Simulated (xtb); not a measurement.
xtb input (GFN1-xTB):

```bash
xtb mol.xyz --gfn 1 --opt tight --chrg 1 --uhf 0
```
mol.xyz:
```
7

N     -1.11030711     0.16665959    -0.15104767
C      0.45712151     0.32590879    -0.04544197
O      1.08125206    -0.60514346     0.26790685
H     -1.35273715    -0.80107113     0.08990419
H     -1.59255276     0.80418571     0.49305279
H      0.76560723     1.34681413    -0.29461894
H     -1.44091304     0.36914904    -1.10160728
```

End of the output:

```

Topologies differ in total number of bonds
Writing topology from bond orders to xtbtopo.mol

 dipole moment from electron density (au)
     X       Y       Z
  -2.3466   1.2823  -0.5730  total (Debye):    6.951

           -------------------------------------------------
          |                Geometry Summary                 |
           -------------------------------------------------

      molecular mass/u    :       46.0486070
   center of mass at/Å    :        0.0584557      -0.0374319       0.0157706
  moments of inertia/u·Å² :        0.9301657E+01   0.4905257E+02   0.5554185E+02
rotational constants/cm⁻¹ :        0.1812326E+01   0.3436646E+00   0.3035123E+00

 * 5 selected distances

     #   Z          #   Z                                           value/Å
     2   6 C        3   8 O                                       1.1606873 (max)
     1   7 N        4   1 H                                       1.0209720
     1   7 N        5   1 H                                       1.0185088 (min)
     2   6 C        6   1 H                                       1.0964837
     1   7 N        7   1 H                                       1.0185088

 * 3 distinct bonds (by element types)

   Z      Z             #   av. dist./Å        max./Å        min./Å
   1 H    6 C           1     1.0964837     1.0964837     1.0964837
   1 H    7 N           3     1.0193299     1.0209720     1.0185088
   6 C    8 O           1     1.1606873     1.1606873     1.1606873

optimized geometry written to: xtbopt.xyz

           -------------------------------------------------
          | TOTAL ENERGY              -11.667876162148 Eh   |
          | GRADIENT NORM               0.000196776319 Eh/α |
          | HOMO-LUMO GAP               5.123739939789 eV   |
           -------------------------------------------------

------------------------------------------------------------------------
------------------------------------------------------------------------
 total:
 SCF:
 ANC optimizer:
```

It need not be the lowest isomer of its formula.
